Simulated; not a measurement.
## What each rung costs, and what it gives

Saddle point of CH6FNSn, closed shell (CH₆FNSn ([CH3][NH][SnH2][F]) → CH₅NSn ([CH3][N][SnH2]) + HF; bonds formed: F2–H5; bonds broken: Sn1–F2, N3–H5), PBE0-D4/def2-TZVP structure:

```csv
atom,x (Å),y (Å),z (Å)
Sn1,-1.1607,-0.2367,-0.9899
F2,0.6662,-2.0606,-1.0720
N3,0.1602,-0.3024,0.3937
C4,0.7266,0.8206,1.0912
H5,0.6893,-1.3599,-0.2140
H6,-2.0375,-1.5381,-1.6040
H7,-1.7369,1.3041,-1.5027
H8,0.6272,0.6842,2.1753
H9,0.2670,1.7864,0.8456
H10,1.7987,0.9024,0.8766
```

Barriers are electronic and count from the start structure reached by relaxing down the imaginary mode.

Program: an electronic-structure code. Basis: as named in each row. Cores are frozen in the correlated methods. Filled d shells of the heavier atoms are correlated. Core potentials replace the inner electrons of the atoms past krypton. The def2 sets are not built for correlating such inner shells, so the correlated values are less sure here. B3LYP uses VWN-RPA correlation. Extrapolation: Hartree–Fock as exp(−7.88 √X), correlation as X^−2.97.

Times are rough, for one single point on 4 threads of a shared host (Arm Neoverse V2).

The estimate by CCSD(T) at an estimated basis limit (MP2 extrapolated from triple and quadruple zeta, plus CCSD(T) − MP2 in triple zeta) is 2.676 eV.

```json
{"method": "SPW92", "basis": "def2-SVP", "time (s)": "under 1", "barrier (eV)": "2.050", "method less estimate": "-0.626"}
{"method": "PBE-D4", "basis": "def2-SVP", "time (s)": "under 1", "barrier (eV)": "2.192", "method less estimate": "-0.485"}
{"method": "PBE0-D4", "basis": "def2-SVP", "time (s)": "1", "barrier (eV)": "2.530", "method less estimate": "-0.147"}
{"method": "SPW92", "basis": "def2-TZVPP", "time (s)": "1", "barrier (eV)": "2.099", "method less estimate": "-0.578"}
{"method": "PBE-D4", "basis": "def2-TZVPP", "time (s)": "2", "barrier (eV)": "2.247", "method less estimate": "-0.430"}
{"method": "BLYP-D4", "basis": "def2-TZVPP", "time (s)": "2", "barrier (eV)": "2.282", "method less estimate": "-0.394"}
{"method": "B3LYP-D4", "basis": "def2-TZVPP", "time (s)": "2", "barrier (eV)": "2.559", "method less estimate": "-0.118"}
{"method": "BHLYP-D4", "basis": "def2-TZVPP", "time (s)": "2", "barrier (eV)": "2.944", "method less estimate": "0.267"}
{"method": "PBE0-D4", "basis": "def2-TZVPP", "time (s)": "2", "barrier (eV)": "2.588", "method less estimate": "-0.088"}
{"method": "CAM-B3LYP-D4", "basis": "def2-TZVPP", "time (s)": "2", "barrier (eV)": "2.738", "method less estimate": "0.061"}
{"method": "r2SCAN-D4", "basis": "def2-TZVPP", "time (s)": "3", "barrier (eV)": "2.518", "method less estimate": "-0.158"}
{"method": "wB97M-V", "basis": "def2-SVP", "time (s)": "4", "barrier (eV)": "2.712", "method less estimate": "0.035"}
{"method": "r2SCAN0-D4", "basis": "def2-TZVPP", "time (s)": "4", "barrier (eV)": "2.738", "method less estimate": "0.062"}
{"method": "B2PLYP", "basis": "def2-TZVPP", "time (s)": "5", "barrier (eV)": "2.584", "method less estimate": "-0.093"}
{"method": "PBE-QIDH", "basis": "def2-TZVPP", "time (s)": "5", "barrier (eV)": "2.740", "method less estimate": "0.064"}
{"method": "wB97X-V", "basis": "def2-TZVPP", "time (s)": "6", "barrier (eV)": "2.847", "method less estimate": "0.171"}
{"method": "RPA on PBE", "basis": "def2-TZVPP", "time (s)": "6", "barrier (eV)": "2.583", "method less estimate": "-0.093"}
{"method": "CCSD(T)", "basis": "def2-SVP", "time (s)": "6", "barrier (eV)": "2.663", "method less estimate": "-0.014"}
{"method": "wB97M-V", "basis": "def2-TZVPP", "time (s)": "8", "barrier (eV)": "2.767", "method less estimate": "0.091"}
{"method": "B97M-V", "basis": "def2-TZVPP", "time (s)": "8", "barrier (eV)": "2.704", "method less estimate": "0.027"}
{"method": "MP2", "basis": "def2-QZVPP", "time (s)": "17", "barrier (eV)": "2.623", "method less estimate": "-0.054"}
{"method": "CCSD(T)", "basis": "def2-TZVPP", "time (s)": "170", "barrier (eV)": "2.648", "method less estimate": "-0.029"}
```

All methods are single points on the PBE0-D4 structures.

T1 diagnostic: at most 0.023. The restricted Hartree–Fock reference is unstable towards an unrestricted one at one or more of these structures.

Labels in which every atom is bracketed show which atoms are joined, not bond orders.
